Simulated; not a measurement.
Results of a calculation; reference values are marked as such.
The berkelium ion Bk4+, configuration [Rn] 5f7. Code: a radial shooting solver on a logarithmic mesh with Libxc functionals. Model: Dirac Kohn-Sham, PBEsol, spin-unpolarised, spherical densities, finite nucleus; open shells are shared between the two j in proportion to 2j + 1; Fermi nuclear charge, rms radius 5.82 fm (estimated from 0.836 A^(1/3) + 0.57 fm).

Normalised radial functions P(r) = r R(r) (large component), r in bohr:

r	5d5/2	6s1/2	6p3/2
0.002589	0.0003	0.1310	0.0086
0.004019	0.0010	0.1452	0.0182
0.006191	0.0034	0.1374	0.0366
0.009613	0.0109	0.0874	0.0697
0.01493	0.0332	-0.0196	0.1194
0.02318	0.0924	-0.1575	0.1696
0.0357	0.2193	-0.2126	0.1648
0.05543	0.4195	-0.0347	0.0254
0.08607	0.5249	0.2694	-0.2010
0.1336	0.1646	0.1399	-0.1702
0.2058	-0.5755	-0.3787	0.2363
0.3196	-0.5499	-0.0532	0.2108
0.4963	0.6961	0.6025	-0.4330
0.7706	1.3011	-0.2788	-0.1554
1.187	0.6602	-1.0710	0.7776
1.843	0.1159	-0.5789	0.8112
2.862	0.0054	-0.0883	0.2596
4.443	0.0000	-0.0027	0.0224

5d5/2: eigenvalue -162.13 eV, 2 radial nodes at r = 0.148, 0.398 bohr, <r> = 0.798 bohr, 90 % of the charge inside 1.16 bohr. 6s1/2: eigenvalue -96.927 eV, 5 radial nodes at r = 0.0140, 0.0582, 0.150, 0.328, 0.702 bohr, <r> = 1.30 bohr, 90 % of the charge inside 1.84 bohr. 6p3/2: eigenvalue -60.991 eV, 4 radial nodes at r = 0.0583, 0.163, 0.371, 0.826 bohr, <r> = 1.64 bohr, 90 % of the charge inside 2.33 bohr.

Run time: the calculation behind this took 0.21 s (wall time) on one thread (processor not recorded).
